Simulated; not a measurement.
Isolated molecules relaxed with PBE0-D4/def2-TZVP; ΔE leaves out vibrations. CBS: MP2 limit from def2 TZ/QZ plus the TZ coupled-cluster correction, frozen cores. This one scheme is used for every species. Functionals use def2-TZVPP. Each species was taken in one conformer, which may not be the lowest.

Consider the silylene formation by 1,1-elimination: `OC[SiH](O)F` → CH₃OH + `O[Si]F`.

CCSD(T)/CBS gives +1.34 eV.

(1) Another level gave +1.24 eV. Which?
A. BHLYP-D4/def2-TZVPP
B. ωB97M-V/def2-TZVPP
C. BLYP-D4/def2-TZVPP
D. LC-ωPBE/def2-TZVPP

Largest T1 diagnostic among the species: 0.015.

Results:

(1) B. ωB97M-V 1.24, BHLYP-D4 1.39, BLYP-D4 1.09, LC-ωPBE 1.45 eV.

Leaving LDA and LC-ωPBE aside and taking each functional with its dispersion term where it has one, the values, not all of them listed here, spread over 0.45 eV, from BLYP-D4 to r2SCAN0-D4. LDA lies +0.35 eV from PBE without D4. At CCSD(T), def2-SVP lies −0.15 eV from the extrapolated value and def2-TZVPP −0.04 eV. From BLYP to BHLYP (50 % exact exchange), in def2-TZVPP and without D4, ΔE moves by +0.39 eV.

CCSD(T)/CBS has its own doubt, a few kJ/mol and more with outer-core shells, so smaller differences from it don't rank the levels.

Wall times of runs on species here (4 to 10 atoms): CCSD(T)/def2-SVP single point (3 runs), 0.55 to 3.2 s each; PBE0-D4/def2-TZVP vibrational analysis (3 runs), 25 to 91 s each. They ran on 2 to 4 threads (processor not recorded). The program was a development build.
